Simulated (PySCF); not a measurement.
Predicted microwave data (PBE0/def2-SVPD in PySCF (dipole) on a GFN2-xTB geometry, gas phase) for one isomer of C4H11NSi2:

```
Rotational constants : A = 2686, B = 975.4, C = 804.8 MHz
Dipole components    : |μa| = 0.59 D, |μb| = 0.57 D, |μc| = 1.03 D
Inertial defect      : -78.29 u·Å²
κ                    : -0.82
```

Question: Which structure is it? (One computed conformer of each.)
A. `[CH3:1][N:2]([CH3:3])[SiH2:4][C:5]#[C:6][SiH3:7]` with C1–N2–Si4–C5 165°
B. `[CH3:1][C@H:2]([C:3]#[N:4])[CH:5]([SiH3:6])[SiH3:7]` with C1–C2–C5–Si6 -174°
C. `[CH2:1]=[CH:2][N:3]1[SiH2:4][CH2:5][CH2:6][SiH2:7]1` with C1–C2–N3–Si4 176°, C2–N3–Si4–C5 -170°, N3–Si4–C5–C6 -29°, Si4–C5–C6–Si7 36°, C5–C6–Si7–N3 -27°
D. `[CH:1]#[C:2][SiH2:3][Si@H:4]([CH3:5])[NH:6][CH3:7]` with C2–Si3–Si4–C5 5°, Si3–Si4–N6–C7 -56°

Answer: D. It is C#C[SiH2][Si@H](C)NC, an asymmetric top, point group C1. The candidates at the same level (rigid rotor, commonest isotopes):

| SMILES | A (MHz) | B (MHz) | C (MHz) | μa (D) | μb (D) | μc (D) | Δ (u·Å²) | point group | rotor |
| --- | --- | --- | --- | --- | --- | --- | --- | --- | --- |
| C#C[SiH2][Si@H](C)NC | 2686 | 975.4 | 804.8 | 0.59 | 0.57 | 1.03 | -78.29 | C1 | asymmetric top |
| CN(C)[SiH2]C#C[SiH3] | 4409 | 636.7 | 577.7 | 0.49 | 0.63 | 0.09 | -33.51 | C1 | near-prolate asymmetric top |
| C=CN1[SiH2]CC[SiH2]1 | 2852 | 1548 | 1051 | 1.64 | 0.01 | 0.01 | -22.93 | C1 | asymmetric top |
| C[C@H](C#N)C([SiH3])[SiH3] | 1790 | 1453 | 1138 | 0.95 | 1.75 | 3.39 | -185.75 | C1 | asymmetric top |

`C[C@H](C#N)C([SiH3])[SiH3]` has B 49 % too high; `CN(C)[SiH2]C#C[SiH3]` has A 64 % too high; `C=CN1[SiH2]CC[SiH2]1` has B 59 % too high. No structure here is proved a minimum.

Timing: 4 timed runs behind this (TDDFT PBE0/def2-SVPD; inputs of 18 atoms) took 46 to 88 s of wall time each, on one thread of various AMD EPYC, Arm Neoverse and Intel Xeon processors. The hosts were shared, so the times are rough.
